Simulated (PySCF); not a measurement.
Someone meant to run CASSCF(4,6)/def2-SVP run with PySCF on ISn (SMILES [Sn+][I]), charge +1, singlet, geometry from GFN2-xTB (such geometries of metal compounds can be far from the true shape) (core potentials on I, Sn).

Here is a job for PySCF.
```python
from pyscf import gto, scf, mcscf
import numpy

mol = gto.M(
    atom='''
Sn   -0.00000000   -0.00000000   -1.37674883
I     0.00000000    0.00000000    1.29881965
''',
    basis='def2-svp',
    ecp={'I': 'def2-svp', 'Sn': 'def2-svp'},
    charge=1,
    verbose=4,
)

mf = scf.RHF(mol)
mf.kernel()
mc = mcscf.CASSCF(mf, 4, 6)
mc.fix_spin_(ss=0.0)
mc.kernel()
occ = numpy.linalg.eigvalsh(mc.fcisolver.make_rdm1(mc.ci, mc.ncas, mc.nelecas))[::-1]
ss = mc.fcisolver.spin_square(mc.ci, mc.ncas, mc.nelecas)[0]
print('natural occupations', occ.round(4), ' <S^2>', round(ss, 4))
```

The log (banner, timings and long lists left out):

```
PySCF version 2.14.0

[INPUT] verbose = 4
[INPUT] num. atoms = 2
[INPUT] num. electrons = 46
[INPUT] charge = 1
[INPUT] spin (= nelec alpha-beta = 2S) = 0
[INPUT] symmetry False subgroup None
[INPUT] Mole.unit = angstrom
[INPUT] Symbol           X                Y                Z      unit          X                Y                Z       unit  Magmom
[...]
nuclear repulsion = 108.779673621361
number of shells = 20
number of NR pGTOs = 122
number of NR cGTOs = 52
basis = def2-svp
ecp = {'I': 'def2-svp', 'Sn': 'def2-svp'}

******** <class 'pyscf.scf.hf.RHF'> ********
method = RHF
initial guess = minao
damping factor = 0
level_shift factor = 0
DIIS = <class 'pyscf.scf.diis.CDIIS'>
diis_start_cycle = 1
diis_space = 8
diis_damp = 0
SCF conv_tol = 1e-09
SCF conv_tol_grad = None
SCF max_cycles = 50
direct_scf = True
direct_scf_tol = 1e-13
Set gradient conv threshold to 3.16228e-05
Initial guess from minao.
init E= -454.424877563445
[...]
cycle= 1 E= -508.628904243474  delta_E= -54.2  |g|=  2.4  |ddm|= 9.53
[...]
cycle= 2 E= -508.585852051847  delta_E= 0.0431  |g|= 1.78  |ddm|= 5.63
[...]
cycle= 3 E= -509.670060566789  delta_E= -1.08  |g|= 0.55  |ddm|= 2.97
[...]
cycle= 4 E= -509.799436891807  delta_E= -0.129  |g|= 0.0869  |ddm|= 1.06
[...]
cycle= 5 E= -509.804508193458  delta_E= -0.00507  |g|= 0.0293  |ddm|= 0.234
[...]
cycle= 6 E= -509.805512712137  delta_E= -0.001  |g|= 0.0112  |ddm|= 0.0948
[...]
cycle= 7 E= -509.805748898613  delta_E= -0.000236  |g|= 0.00474  |ddm|= 0.0507
[...]
cycle= 8 E= -509.805788320135  delta_E= -3.94e-05  |g|= 0.00153  |ddm|= 0.0219
[...]
cycle= 9 E= -509.805792547279  delta_E= -4.23e-06  |g|= 0.000224  |ddm|= 0.00848
[...]
cycle= 10 E= -509.805792603797  delta_E= -5.65e-08  |g|= 2.68e-05  |ddm|= 0.00103
[...]
cycle= 11 E= -509.805792604095  delta_E= -2.98e-10  |g|= 4.71e-06  |ddm|= 5.96e-05
[...]
Extra cycle  E= -509.805792604104  delta_E= -9.32e-12  |g|= 1.79e-06  |ddm|= 1.18e-05
converged SCF energy = -509.805792604104

******** <class 'pyscf.mcscf.mc1step.CASSCF'> ********
CAS (3e+3e, 4o), ncore = 20, nvir = 28
max_cycle_macro = 50
max_cycle_micro = 4
conv_tol = 1e-07
conv_tol_grad = None
orbital rotation max_stepsize = 0.02
orbital rotation threshold for CI restart = 0.01
augmented hessian ah_max_cycle = 30
augmented hessian ah_conv_tol = 1e-12
augmented hessian ah_linear dependence = 1e-14
augmented hessian ah_level shift = 1e-08
augmented hessian ah_start_tol = 2.5
augmented hessian ah_start_cycle = 3
[...]
CASCI E = -509.807763417870  S^2 = 0.0000000
[...]
macro iter   2 ( 21 JK    4 micro), CASSCF E = -509.814156137687  dE = -3.43403187e-03  S^2 = 0.0000000
               |grad[o]|=0.0112  |grad[c]|=0.00921  |ddm|=0.0193  |maxRot[o]|=0.159
macro iter   3 ( 17 JK    4 micro), CASSCF E = -509.817005482816  dE = -2.84934513e-03  S^2 = 0.0000000
               |grad[o]|=0.0128  |grad[c]|=0.00173  |ddm|=0.00997  |maxRot[o]|=0.156
macro iter   4 ( 17 JK    4 micro), CASSCF E = -509.818401253789  dE = -1.39577097e-03  S^2 = 0.0000000
               |grad[o]|=0.0104  |grad[c]|=0.0167  |ddm|=0.00347  |maxRot[o]|=0.128
macro iter   5 ( 12 JK    3 micro), CASSCF E = -509.818847554670  dE = -4.46300881e-04  S^2 = 0.0000000
               |grad[o]|=0.00668  |grad[c]|=0.00921  |ddm|=0.00142  |maxRot[o]|=0.0886
macro iter   6 ( 16 JK    4 micro), CASSCF E = -509.818937197971  dE = -8.96433010e-05  S^2 = 0.0000000
               |grad[o]|=0.00352  |grad[c]|=0.0177  |ddm|=0.0047  |maxRot[o]|=0.0964
macro iter   7 (  7 JK    2 micro), CASSCF E = -509.818958723301  dE = -2.15253306e-05  S^2 = 0.0000000
               |grad[o]|=0.00199  |grad[c]|=0.00392  |ddm|=0.00104  |maxRot[o]|=0.0699
macro iter   8 (  5 JK    2 micro), CASSCF E = -509.818962147561  dE = -3.42425938e-06  S^2 = 0.0000000
               |grad[o]|=0.000757  |grad[c]|=0.000735  |ddm|=0.000542  |maxRot[o]|=0.0267
macro iter   9 (  7 JK    2 micro), CASSCF E = -509.818962383953  dE = -2.36392054e-07  S^2 = 0.0000000
               |grad[o]|=0.000212  |grad[c]|=0.000674  |ddm|=0.000231  |maxRot[o]|=0.0234
macro iter  10 (  5 JK    2 micro), CASSCF E = -509.818962347792  dE =  3.61608841e-08  S^2 = 0.0000000
               |grad[o]|=0.00018  |grad[c]|=0.00085  |ddm|=7.08e-05  |maxRot[o]|= 0.03
macro iter  11 (  6 JK    1 micro), CASSCF E = -509.818962382031  dE = -3.42388944e-08  S^2 = 0.0000000
               |grad[o]|=9.85e-05  |grad[c]|=0.000114  |ddm|=4.56e-05  |maxRot[o]|=0.0195
macro iter  12 (  7 JK    1 micro), CASSCF E = -509.818962400678  dE = -1.86471993e-08  S^2 = 0.0000000
               |grad[o]|=5.55e-05  |grad[c]|=3.15e-05  |ddm|=9.6e-06  |maxRot[o]|=0.009
1-step CASSCF converged in  12 macro (141 JK  33 micro) steps
CASSCF canonicalization
Density matrix diagonal elements [1.95789495 1.9998923  1.99941985 0.0427929 ]
CASSCF energy = -509.818962400678
CASCI E = -509.818962400678  E(CI) = -8.31679765207929  S^2 = 0.0000000
natural occupations [2.     1.9993 1.9579 0.0428]  <S^2> 0.0
```

Q: Diagnose this run.

A: The numbers of orbitals and electrons are swapped; PySCF takes orbitals first. The run ends without an error, but with the wrong result: -509.81896 Eh against -509.82400 Eh for the correct input (3.16 kcal/mol). Mend: CASSCF(mf, 6, 4).
```diff
 mf.kernel()
-mc = mcscf.CASSCF(mf, 4, 6)
+mc = mcscf.CASSCF(mf, 6, 4)
 mc.fix_spin_(ss=0.0)
```
